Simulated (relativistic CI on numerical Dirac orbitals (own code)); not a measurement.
Calculated at this level of theory: Dirac-Coulomb-Breit CI, KLI orbitals optimised for each configuration, model QED, unscaled Slater integrals (own radial code, finite nucleus).

The strongest absorption lines from the ground level of an ion, among the configurations computed and to levels below about 212 eV (vacuum wavelength in Å, gf): 59.653 (0.075), 61.337 (7.9), 61.862 (0.14), 62.662 (0.022), 68.260 (0.048), 70.804 (0.039), 79.580 (0.55).

Q: Which ion is it?
A. Md²⁹⁺
B. Md²⁷⁺
C. Cf²⁶⁺
D. Rf³²⁺

A: A. Md²⁹⁺ has 72 electrons and the ground level 5s²5p⁶5d⁴ ³P0; the strongest line goes to 5s²5p⁶5d³5f ³D°1. The pattern of lines fixes the number of electrons, and along that sequence the line energies rise steadily with the charge (about as its square where n changes within one kind of shell, about linearly where n is kept but much faster in heavy ions where fine structure, which grows about as Z⁴, sets the gap, and irregularly where shells cross), which fixes Z. Configurations outside the model, such as inner-shell arrays, can give stronger lines. At this charge energies of transitions that change n are usually good to better than 1 %, and those within a shell (Δn = 0) to a few per cent. Terms inside the open d or f shell come out 10 to 20 % too wide with unscaled integrals.

LS names give the leading component of a level, which can be under half, so a name can repeat, a term be missing and a line seem to break the LS rules.

Run time: the calculation behind this needed 3.6 s of wall time on one thread of Arm Neoverse N1. The host was shared with other jobs.
